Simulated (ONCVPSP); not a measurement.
# PBE ONCV dataset for Si, scalar-relativistic all-electron reference.

```
Element                 : silicon (Si)
Generator               : ONCVPSP 4.0.1
Type                    : optimised norm-conserving Vanderbilt (ONCV)
Functional              : PBE
Relativity              : scalar-relativistic
Frozen core             : [He]
Valence charge          : 12
Reference configuration : 2s2 2p6 3s1 3p3
Partial waves           : 2s+3s: rc 0.90 bohr, ncon 4, nbas 8, qcut 15.6 1/bohr, 2 projectors; 2p+3p: rc 1.15 bohr, ncon 3, nbas 7, qcut 12.5 1/bohr, 2 projectors
Local potential         : polynomial inside 0.75 bohr (lpopt 5, dvloc0 3 Ha)
Core correction         : none
```

What the tests gave:

| Property | Result |
| --- | --- |
| Cutoffs needed | 64 Ha and 82 Ha (the cutoffs (Ha) at which the residual kinetic energy of the hardest occupied pseudo-wave falls to 1 and 0.1 mHa per electron) |
| Ghost test | no bound ghost flagged; no localised positive-energy state flagged |
| Largest excitation error | +5.4 meV (all-electron minus pseudo) for 2s2 2p6 3s2 3p0, out of 4 test configurations |

Generation and tests took about 1.9 s on one core of a shared server CPU.
